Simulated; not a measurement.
This geometry of BH3O + CH4O (11 atoms, charge 0, multiplicity 1) is a first-order saddle point.

Level of theory: RHF/def2-SVP.

```xyz
11
Properties=species:S:1:pos:R:3
B 0.178 0.179 0.406
O -0.747 -0.550 1.432
H -1.547 -0.897 1.064
H 1.335 -0.122 0.559
H -0.278 0.142 -0.711
O -0.174 1.496 1.145
C 0.793 2.333 1.714
H 1.453 1.781 2.386
H 1.393 2.786 0.927
H 0.291 3.124 2.270
H -0.757 0.610 1.716
```

Q: Which two structures does it join? (They come from a converged band through this point; their orientation in space is the band's.)

A: Bonds broken: B1–O2, O6–H11. Bonds formed: B1–O6, O2–H11. BH3O + CH4O becomes CH5BO + H2O.

Image 0:

```xyz
11
Properties=species:S:1:pos:R:3
B 0.003 -0.536 0.135
O -0.854 -1.050 1.042
H -1.759 -1.016 0.777
H 1.172 -0.573 0.400
H -0.391 -0.140 -0.928
O -0.224 1.839 1.524
C 0.876 2.618 1.877
H 1.770 2.012 2.054
H 1.083 3.296 1.051
H 0.681 3.219 2.770
H -0.418 1.214 2.206
```

Image 8:

```xyz
11
Properties=species:S:1:pos:R:3
B 0.514 0.553 0.083
O -1.293 -0.560 2.017
H -1.767 -1.165 1.466
H 1.519 -0.038 0.377
H -0.234 0.138 -0.760
O 0.228 1.740 0.633
C 1.003 2.352 1.622
H 1.939 1.816 1.785
H 1.224 3.376 1.321
H 0.446 2.378 2.560
H -1.639 0.295 1.805
```

Q: How far does it lie above each of them?

A: 26.9 kcal/mol above the first and 26.2 kcal/mol above the second. This is the barrier of this one path; another mechanism may lie lower. The orbitals stay closed-shell, which can raise the energy where a bond breaks towards radicals; this wasn't checked here.

The run took 2.9 min on 1 thread of Arm Neoverse V2 (shared host), peak memory 0.15 GiB.
